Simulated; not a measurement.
Values are calculated unless marked as measured or tabulated.
Species: Md V. Configuration: [Rn] 5f11 (the NIST ground configuration). Code: a radial shooting solver on a logarithmic mesh with Libxc functionals. Model: scalar-relativistic Kohn-Sham, LDA (Slater exchange, Perdew-Wang correlation), spin-unpolarised, spherical densities, finite nucleus; Fermi nuclear charge, rms radius 5.89 fm (estimated from 0.836 A^(1/3) + 0.57 fm).

Local quantities along the radius. ELF = 1/(1 + alpha^2) is the electron localisation function; alpha = (tau - tau_W)/tau_unif compares the Pauli kinetic energy density with that of the uniform gas. tau is taken from the large components.

r (bohr)     ELF    alpha
0.0004963  1.000  0.01391
0.0005778  1.000  0.01480
0.000678   1.000  0.01591
0.0007893  1.000  0.01716
0.0009189  1.000  0.01865
0.00107    1.000  0.02045
0.001255   0.999  0.02278
0.001461   0.999  0.02553
0.001701   0.999  0.02897
0.001981   0.999  0.03336
0.002324   0.998  0.03940
0.002706   0.998  0.04704
0.00315    0.997  0.05735
0.003697   0.995  0.07252
0.004304   0.991  0.09313
0.00501    0.985   0.1232
0.005832   0.973   0.1680
0.006844   0.945   0.2410
0.007968   0.891   0.3492
0.009276   0.791   0.5142
0.0108     0.639   0.7522
0.01267    0.469    1.065
0.01475    0.362    1.326
0.01717    0.337    1.403
0.01999    0.393    1.244
0.02346    0.520   0.9605
0.02731    0.650   0.7341
0.0318     0.731   0.6066
0.03732    0.745   0.5858
0.04344    0.679   0.6879
0.05057    0.533   0.9359
0.05888    0.387    1.259
0.06909    0.358    1.340
0.08043    0.471    1.061
0.09364    0.627   0.7712
0.109      0.700   0.6552
0.1279     0.636   0.7570
0.1489     0.445    1.116
0.1734     0.322    1.451
0.2035     0.429    1.153
0.2369     0.629   0.7674
0.2757     0.712   0.6363
0.321      0.647   0.7379
0.3767     0.427    1.158
0.4385     0.294    1.548
0.5105     0.418    1.180
0.5943     0.606   0.8070
0.6974     0.625   0.7752
0.8119     0.536   0.9301
0.9452     0.456    1.091
1.1        0.456    1.091
1.291      0.515   0.9706
1.503      0.547   0.9105
1.75       0.503   0.9946
2.054      0.359    1.336
2.391      0.176    2.163
2.783      0.051    4.304
3.24       0.009    10.74
3.803      0.001    37.05
4.427      0.000    161.0
5.153      0.000    957.4

On this mesh the ELF has minima near r = 0.017, 0.069, 0.17, 0.44, 0.95 bohr, which separate the shells, and maxima near 0.037 (0.74), 0.11 (0.70), 0.28 (0.71), 0.70 (0.62), 1.5 (0.55).

Cost: the run behind this took 0.25 s (wall time) on one thread (processor not recorded).
